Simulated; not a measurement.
`CSCN` and `CBSCN` differ in one atom or group.

PBE0-D4/def2-TZVP geometries, multiplicity 1. Each molecule was computed in one conformer, which needn't be the lowest.

```csv
property,`CSCN`
HOMO energy (B3LYP/def2-TZVPP) / eV,-6.09
LUMO energy (B3LYP/def2-TZVPP) / eV,0.52
size of the dipole moment (ωB97M-V/def2-TZVPP) / D,1.50
size of the dipole moment (B3LYP/def2-TZVPP) / D,1.51
LUMO energy (ωB97M-V/def2-TZVPP) / eV,2.34
HOMO energy (PBE0/def2-TZVPP) / eV,-6.31
```

(1) What does the change do to each property? (Estimate.)

## Answers

(1) Computed: 
| property | `CBSCN` | shift |
| --- | --- | --- |
| HOMO energy (B3LYP/def2-TZVPP) / eV | -6.81 | -0.72 |
| LUMO energy (B3LYP/def2-TZVPP) / eV | -0.90 | -1.42 |
| size of the dipole moment (ωB97M-V/def2-TZVPP) / D | 0.59 | -0.91 |
| size of the dipole moment (B3LYP/def2-TZVPP) / D | 0.61 | -0.90 |
| LUMO energy (ωB97M-V/def2-TZVPP) / eV | 1.21 | -1.13 |
| HOMO energy (PBE0/def2-TZVPP) / eV | -7.04 | -0.73 |

With PBE0 the HOMO falls by 0.73 eV and the LUMO falls by 1.57 eV, so the gap narrows by about 0.84 eV. PBE moves the HOMO by -0.67 eV and ωB97M-V by -0.71 eV. Dipoles are sizes alone; their direction can turn.

B3LYP here is the variant with VWN-RPA as its local correlation; programs differ in this.

Positive LUMOs are unbound, so they and the gaps depend on the basis.

Wall times of runs on species here (11 to 13 atoms): PBE0-D4/def2-TZVPP single point (2 runs), 2.5 to 4 s each on 2 to 4 threads; B97M-V/def2-TZVPP single point, 13 s on 2 threads; PBE0-D4/def2-TZVP relaxation (2 runs), 31 to 41 s each on 2 to 4 threads; PBE0-D4/def2-TZVP vibrational analysis, 3.2 min on 2 threads. They ran on Arm Neoverse V1 or Arm Neoverse V2. The hosts were shared with other jobs. The program was a development build.
